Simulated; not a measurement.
System: sum formula H₄BPO₂, net charge 0, singlet state. SMILES: OB(O)P

Atoms: O1, B2, O3, P4, H5, H6, H7, H8. Bonds: O1-B2, O1-H5, B2-O3, B2-P4, O3-H6, P4-H7, P4-H8.

Optimised bond lengths (Å) and angles (degrees) at several levels: HF/def2-TZVP with the program; SVWN5/def2-TZVP with the program; PBE/def2-TZVP with the program; r2SCAN/def2-TZVP with the program; B3LYP-D3(BJ)/def2-TZVP with the program; PBE0/def2-TZVP with the program; wB97X-V/def2-TZVP with the program.

| coordinate | HF/def2-TZVP | SVWN5/def2-TZVP | PBE/def2-TZVP | r2SCAN/def2-TZVP | B3LYP-D3(BJ)/def2-TZVP | PBE0/def2-TZVP | wB97X-V/def2-TZVP |
|---|---|---|---|---|---|---|---|
| O1-B2 | 1.356 | 1.362 | 1.379 | 1.370 | [?] | 1.366 | 1.372 |
| O1-H5 | 0.940 | 0.971 | 0.970 | 0.961 | 0.961 | 0.958 | 0.960 |
| B2-O3 | 1.348 | 1.353 | 1.369 | 1.361 | [?] | 1.357 | 1.363 |
| B2-P4 | 1.955 | 1.925 | 1.950 | 1.940 | [?] | 1.941 | 1.941 |
| O3-H6 | 0.944 | 0.977 | 0.975 | 0.966 | 0.966 | 0.963 | 0.965 |
| P4-H7 | 1.407 | 1.431 | 1.431 | 1.420 | [?] | 1.420 | 1.417 |
| P4-H8 | 1.402 | 1.427 | 1.427 | 1.416 | [?] | 1.416 | 1.413 |
| B2-O1-H5 | 116.6 | 114.7 | 113.9 | 114.4 | [?] | 114.6 | 114.7 |
| O1-B2-O3 | 118.5 | 118.1 | 118.2 | 118.2 | 118.3 | 118.3 | 118.1 |
| O1-B2-P4 | 123.5 | 123.7 | 123.9 | 123.7 | 123.7 | 123.8 | 123.8 |
| O3-B2-P4 | 117.8 | 117.9 | 117.7 | 117.9 | 117.7 | 117.7 | 117.9 |
| B2-O3-H6 | 113.8 | 111.8 | 111.5 | 111.7 | [?] | 112.1 | 112.1 |

Problem. What belongs in the gaps?

Solution. 
- O1-B2, B3LYP-D3(BJ)/def2-TZVP: 1.369
- B2-O3, B3LYP-D3(BJ)/def2-TZVP: 1.360
- B2-P4, B3LYP-D3(BJ)/def2-TZVP: 1.945
- P4-H7, B3LYP-D3(BJ)/def2-TZVP: 1.419
- P4-H8, B3LYP-D3(BJ)/def2-TZVP: 1.414
- B2-O1-H5, B3LYP-D3(BJ)/def2-TZVP: 115.2
- B2-O3-H6, B3LYP-D3(BJ)/def2-TZVP: 112.7
